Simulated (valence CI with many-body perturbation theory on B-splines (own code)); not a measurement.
**Cn XLII: one-electron terms**

Method: valence CI with perturbative core correlation (CI+MBPT): three valence electrons over a frozen Dirac-Fock core [Xe] 4f14, radial functions for each j: 9 s, 9 p, 10 d, 8 f, 5 g, 3 h, 1 i, with the one-electron correlation potential Σ1 (screened to all orders), the two-electron term Σ2, the three-electron term Σ3, Breit, model QED; selected single and double excitations, second order for the rest (own B-spline code, finite nucleus).

No measured spectrum was set against this ion. As an estimate, large intervals hold to a few tenths of a per cent, small ones and those within an open d or f shell to about a per cent. The list stops below the first excitations out of the core. Only levels of the ground parity were solved; by the run's estimate the other parity begins above the list, which can be wrong where configurations are misplaced. The start configuration was taken from a lighter ion of the sequence.

These are the spectroscopic orbitals of the CI (the correlating ones are not listed), shaped by the core and the other valence electrons. h is the expectation value of the core's Dirac-Fock operator, without the valence repulsion; Σ1 is computed up to l = 3 at one energy for each symmetry, that of its lowest orbital but kept below the first core excitation, so for empty shells it is not the orbital's own correlation shift; Breit and QED include the response of the core.

| Orbital | h (hartree) | Σ1 (cm⁻¹) | Breit (cm⁻¹) | QED (cm⁻¹) | ⟨r⟩ (bohr) |
| --- | --- | --- | --- | --- | --- |
| 6s1/2 | -47.12 | -17043 | 10055 | 7234 | 0.7235 |
| 7s1/2 | -31.416 | -6938 | 5382 | 3914 | 1.082 |
| 8s1/2 | -22.498 | -3706 | 3178 | 2361 | 1.511 |
| 6p1/2 | -45.022 | -17443 | 15111 | 1457 | 0.7381 |
| 7p1/2 | -30.248 | -7369 | 8290 | 811 | 1.104 |
| 8p1/2 | -21.778 | -3980 | 4860 | 496 | 1.541 |
| 6p3/2 | -40.707 | -11391 | 5985 | 1539 | 0.8208 |
| 7p3/2 | -27.863 | -5361 | 3429 | 889 | 1.201 |
| 8p3/2 | -20.313 | -3047 | 2560 | 555 | 1.654 |
| 5d3/2 | -59.749 | -22395 | 11467 | -1071 | 0.5092 |
| 6d3/2 | -37.472 | -11276 | 5409 | -373 | 0.8452 |
| 7d3/2 | -26.005 | -5741 | 3095 | -202 | 1.244 |
| 5d5/2 | -58.19 | -20117 | 7049 | -376 | 0.5250 |
| 6d5/2 | -36.71 | -11177 | 3479 | -70.3 | 0.8641 |
| 7d5/2 | -25.569 | -5727 | 2072 | -32.1 | 1.267 |
| 5f5/2 | -50.222 | -39947 | 3201 | -1152 | 0.5381 |
| 6f5/2 | -32.863 | -12153 | 1775 | -489 | 0.8997 |
| 5f7/2 | -49.798 | -33740 | 1044 | -828 | 0.5445 |
| 6f7/2 | -32.639 | -11564 | 692 | -338 | 0.9068 |
| 5g7/2 | -42.162 |  | -276 | -652 | 0.5444 |
| 5g9/2 | -42.089 |  | -1298 | -559 | 0.5468 |

Among the shells of the start configuration 5d3, Σ1 is largest in size for 5d3/2, where it is 0.17 % of h.

Lowest root of each symmetry, sizes in configuration state functions:

| J | Parity | Roots | Reference | Variational | Second order | Change by selected CI (cm⁻¹) | Change by second order (cm⁻¹) |
| --- | --- | --- | --- | --- | --- | --- | --- |
| 1/2 | even | 2 | 37 | 3241 | 9798 | -2120 | -2 |
| 3/2 | even | 5 | 67 | 6264 | 15961 | -2457 | -2 |
| 5/2 | even | 5 | 81 | 7638 | 21342 | -1606 | -1 |
| 7/2 | even | 3 | 77 | 7325 | 24208 | -2140 | -3 |
| 9/2 | even | 3 | 66 | 6637 | 23557 | -2194 | -3 |
| 11/2 | even | 1 | 44 | 4494 | 21418 | -2240 | -4 |

Timing: the run behind this took 2 min of wall time on one thread of AMD EPYC 7R43 (Zen 3). The host was shared with other jobs.
